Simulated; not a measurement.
Values are calculated unless marked as measured or tabulated.
As, 33 electrons, occupied as [Ar] 3d10 4s2 4p3 (the NIST ground configuration).

Code: a radial shooting solver on a logarithmic mesh with Libxc functionals. Model: Dirac Kohn-Sham, PBE, spin-unpolarised, spherical densities, point nucleus; open shells fill j = l - 1/2 first.

Energy parts (eV):
total: -61523.257
kinetic: 62911.739
electron-nucleus: -148512.528
Hartree: 26355.106
exchange-correlation: -2277.575

Orbitals (lengths in bohr, moments of r in powers of bohr; r(90%) holds 90 % of the orbital's charge):
1s1/2: occ. 2; eigenvalue (eV) -11715.68; <r> 0.04550; <r^2> 0.002786; <1/r> 33.47; r(90%) 0.0813
2s1/2: occ. 2; eigenvalue (eV) -1485.983; <r> 0.2025; <r^2> 0.04842; <1/r> 7.416; r(90%) 0.314
2p1/2: occ. 2; eigenvalue (eV) -1327.570; <r> 0.1747; <r^2> 0.03746; <1/r> 7.380; r(90%) 0.286
2p3/2: occ. 4; eigenvalue (eV) -1291.007; <r> 0.1784; <r^2> 0.03893; <1/r> 7.165; r(90%) 0.291
3s1/2: occ. 2; eigenvalue (eV) -190.1048; <r> 0.5981; <r^2> 0.4125; <1/r> 2.394; r(90%) 0.893
3p1/2: occ. 2; eigenvalue (eV) -136.8913; <r> 0.6100; <r^2> 0.4375; <1/r> 2.270; r(90%) 0.936
3p3/2: occ. 4; eigenvalue (eV) -131.8686; <r> 0.6206; <r^2> 0.4527; <1/r> 2.219; r(90%) 0.952
3d3/2: occ. 4; eigenvalue (eV) -40.9388; <r> 0.6756; <r^2> 0.5777; <1/r> 1.916; r(90%) 1.13
3d5/2: occ. 6; eigenvalue (eV) -40.2103; <r> 0.6804; <r^2> 0.5860; <1/r> 1.902; r(90%) 1.14
4s1/2: occ. 2; eigenvalue (eV) -14.4119; <r> 1.941; <r^2> 4.347; <1/r> 0.6799; r(90%) 2.92
4p1/2: occ. 2; eigenvalue (eV) -5.3184; <r> 2.525; <r^2> 7.580; <1/r> 0.5217; r(90%) 3.96
4p3/2: occ. 1; eigenvalue (eV) -5.0473; <r> 2.579; <r^2> 7.918; <1/r> 0.5099; r(90%) 4.05

The highest occupied level is 4p3/2 at -5.047 eV. Summed over all electrons, <r^2> = 41.44 bohr^2, which gives a Langevin (diamagnetic) susceptibility term of -32.8 x 10^-6 cm^3/mol. The density falls to 0.001 e/bohr^3 at r = 4.39 bohr. For comparison, the ionisation energy in NIST's Atomic Spectra Database is 9.789 eV (measured). In exact Kohn-Sham theory the highest level is minus the ionisation energy, but local and semilocal functionals leave it too shallow, through self-interaction and a potential that decays too fast; potentials with the right tail come closer.

Beside tabulated values, note that spin-unpolarised runs miss the spin-polarisation part of the exchange energy of open shells.

The calculation behind this needed 0.11 s on one thread (processor not recorded).
